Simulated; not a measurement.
All-electron atom: the nobelium ion No85+ in [Ne] 3s2 3p5. Method: Dirac Kohn-Sham, BLYP, spin-unpolarised, spherical densities, finite nucleus; open shells fill j = l - 1/2 first; Fermi nuclear charge, rms radius 5.9 fm (estimated from 0.836 A^(1/3) + 0.57 fm); computed with a radial shooting solver on a logarithmic mesh with Libxc functionals.

Radial electron density D(r) = 4 pi r^2 rho(r):

r (bohr)   D(r) (e/bohr)
0.0007593          29.42
0.0008425          33.35
0.0009349          37.73
0.001046           42.96
0.00116            48.33
0.001287           54.22
0.00144            61.15
0.001598           68.14
0.001787           76.24
0.001983           84.25
0.0022             92.69
0.002461           102.2
0.002731           111.2
0.00303            120.3
0.003389           129.9
0.003761           138.5
0.004207           147.1
0.004668           154.1
0.005179           159.9
0.005793           164.6
0.006428           167.2
0.00719            168.0
0.007978           166.9
0.008852           164.0
0.009901           159.4
0.01099            154.3
0.01219            149.0
0.01363            144.3
0.01513            141.6
0.01692            141.4
0.01878            144.3
0.02083            150.1
0.0233             158.9
0.02586            168.1
0.02869            176.3
0.03209            181.5
0.03561            180.9
0.03983            172.9
0.0442             158.7
0.04904            139.3
0.05485            116.2
0.06086            96.37
0.06808            80.56
0.07554            72.88
0.08382            71.45
0.09375            73.89
0.104              75.82
0.1154             73.94
0.1291             65.83
0.1433             53.43
0.1602             37.77
0.1778             24.18
0.1973             13.61
0.2207             6.261
0.2448             2.599
0.2717            0.9136
0.3039            0.2419
0.3372           0.05742
0.3771          0.009640
0.4185          0.001442

D(r) has 3 maxima, at r = 0.00708, 0.0334, 0.106 bohr, and minima at 0.0161, 0.0818 bohr, inside which lie 2.20, 10.64 electrons.

The calculation behind this took 0.06 s of wall time on one thread (processor not recorded).
